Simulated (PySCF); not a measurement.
**Electric field gradients and quadrupole coupling constants**

C10H20CuNOSi (singlet state).
Cartesian coordinates in Å at the PBE0-D3(BJ)/def2-SVP level; atoms count from 1:
```xyz
34
C10H20CuNOSi angstrom
Cu    -0.2003   -0.0463    1.1046
O      1.3392    0.6494    2.0546
C      1.8319    1.7952    1.8233
C      3.0531    2.1400    2.6378
C      1.3489    2.7386    0.9058
C      0.2024    2.6017    0.0887
C     -0.1718    3.7923   -0.7571
N     -0.5522    1.5259    0.0490
H      2.7921    2.1106    3.7071
H      3.8221    1.3688    2.4776
H      3.4694    3.1259    2.3945
H      1.8934    3.6805    0.8293
H      0.7104    4.2050   -1.2675
H     -0.5835    4.5919   -0.1210
H     -0.9252    3.5304   -1.5141
H     -1.3415    1.6269   -0.5821
C     -0.5172   -1.9050    1.7844
C     -1.3830   -1.6279    0.7295
Si    -1.0488   -2.1456   -1.0517
C     -1.8594   -3.8181   -1.3593
C      0.8099   -2.2682   -1.3139
C     -1.7699   -0.8732   -2.2352
H      0.4294   -2.4343    1.6245
H     -0.8445   -1.8468    2.8290
H     -2.4089   -1.3279    0.9890
H     -1.6873   -4.1559   -2.3940
H     -1.4532   -4.5822   -0.6783
H     -2.9477   -3.7672   -1.1977
H      1.3000   -1.2984   -1.1298
H      1.0325   -2.5676   -2.3505
H      1.2707   -3.0137   -0.6470
H     -2.8332   -0.6782   -2.0224
H     -1.2195    0.0763   -2.1575
H     -1.6961   -1.2244   -3.2767
```

Field gradients from the PBE0/pcSseg-1 (pcSseg-2 on Cu) density (PySCF, non-relativistic), principal values in atomic units, ordered |Vxx| ≤ |Vyy| ≤ |Vzz|:

```tsv
atom	Vxx	Vyy	Vzz
Cu1	-0.0413	-0.4477	0.4890
O2	0.1638	1.1278	-1.2917
N8	-0.1231	-0.3381	0.4612
```

Problem. Find the asymmetry η = (Vxx − Vyy)/Vzz and the couplings χ = eQV/h (234.96 MHz × Q in barn × V in au), with Q(63Cu) = −0.22 b, Q(17O) = −0.0256 b, Q(14N) = 0.02044 b.

Solution. 
```json
{"atom": "Cu1", "environment": "copper bonded to 2 C, N and O", "nucleus": "63Cu", "η": "0.83", "χzz (MHz)": "-25.28", "χxx (MHz)": "2.13", "χyy (MHz)": "23.14"}
{"atom": "O2", "environment": "oxygen bonded to C and Cu", "nucleus": "17O", "η": "0.75", "χzz (MHz)": "7.77", "χxx (MHz)": "-0.99", "χyy (MHz)": "-6.78"}
{"atom": "N8", "environment": "nitrogen bonded to C, Cu and H", "nucleus": "14N", "η": "0.47", "χzz (MHz)": "2.215", "χxx (MHz)": "-0.591", "χyy (MHz)": "-1.624"}
```

Problem. What is Vzz at Cu1 in SI units (1 au = 9.71736 × 10²¹ V/m²)?

Solution. 0.4890 au = 4.751 × 10²¹ V/m².

Problem. And the gradient at the other heavy atoms, for which no coupling is worked out here?

Solution. 
```
atom                       environment  Vzz (au)     η
  C3        carbon bonded to 2 C and O     0.455  0.51
  C4        carbon bonded to C and 3 H     0.041  0.34
  C5        carbon bonded to 2 C and H    -0.041  0.90
  C6        carbon bonded to 2 C and N     0.454  0.36
  C7        carbon bonded to C and 3 H     0.059  0.21
 C17    carbon bonded to C, Cu and 2 H     0.268  0.19
 C18  carbon bonded to C, Cu, Si and H     0.325  0.44
Si19             silicon bonded to 4 C     0.120  0.14
 C20       carbon bonded to Si and 3 H    -0.099  0.07
 C21       carbon bonded to Si and 3 H    -0.097  0.12
 C22       carbon bonded to Si and 3 H    -0.100  0.17
```

Were the hydrogens deuterons (Q(2H) = 0.00286 b), χzz would run from 195 kHz (H14) to 264 kHz (H16).

Isolated species at its PBE0-D3(BJ)/def2-SVP geometry, gas phase. With so small a basis the couplings can be 20 % off. Field gradients at transition-metal nuclei can change strongly with the functional.

Timing: the PBE0/pcSseg-1 Cu:pcSseg-2 NMR shielding run behind this (34 atoms in its input) took 2.3 min of wall time on 2 threads of Intel Xeon 6975P-C, with a peak memory of 4.1 GiB. The host was shared, so the time is rough.
